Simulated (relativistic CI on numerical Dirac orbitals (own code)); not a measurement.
The 11-electron sequence from Lu60+ to Th79+

Calculated at this level of theory: Dirac-Coulomb-Breit CI, KLI orbitals optimised for each configuration, model QED, unscaled Slater integrals (own radial code, finite nucleus).

Configurations in the expansion (outside the closed core [Ne]): 3s, 3p, 3d, 4s, 4p, 4d, 4f. Levels of other configurations are missing.

Energies above each ion's lowest level, in eV. Levels are followed by their leading LS label, which can pass from one level to another where the coupling changes.

```csv
Ion,3s 2S_1/2,3p 2P°_1/2,3p 2P°_3/2,3d 2D_3/2,3d 2D_5/2
Lu60+,0,149.83,457.25,634.86,704.98
Hf61+,0,153.11,481.48,662.16,736.98
Ta62+,0,156.44,506.91,690.68,770.42
W63+,0,159.81,533.59,720.45,805.37
Re64+,0,163.24,561.59,751.56,841.9
Os65+,0,166.69,590.95,784.03,880.06
Ir66+,0,170.22,621.76,817.97,919.95
Pt67+,0,173.79,654.05,853.4,961.61
Au68+,0,177.42,687.92,890.41,1005.1
Hg69+,0,181.09,723.41,929.06,1050.6
Tl70+,0,184.82,760.62,969.44,1098.1
Pb71+,0,188.59,799.6,1011.6,1147.7
Bi72+,0,192.42,840.45,1055.6,1199.5
At74+,0,200.27,928.11,1149.7,1310.1
Rn75+,?,?,?,?,?
Fr76+,0,208.16,1024.1,1252.2,1430.5
Ra77+,0,212.23,1075.6,1306.9,1494.7
Ac78+,0,216.46,1129.6,1364.2,1562
Th79+,0,220.49,1185.9,1423.7,1631.8
```

Question: Fill in the row of Rn75+.

Answer: 3s 2S_1/2 0, 3p 2P°_1/2 204.11, 3p 2P°_3/2 974.91, 3d 2D_3/2 1199.7, 3d 2D_5/2 1368.9 (eV).

The lowest level keeps the configuration 3s and J = 1/2 throughout.

Between Z = 87 and 90 the energy of 3p 2P°_1/2 follows a local power law Z^1.7. For orientation: electrostatic splittings inside a shell grow about linearly with the screened charge, excitations that change n as its square, and fine structure as its fourth power; written in Z itself the exponents are larger, since the screened charge grows faster in proportion.

Cost: 19 timed runs behind this took 0.13 to 0.16 s of wall time each (median 0.13 s), on one thread (processor not recorded).
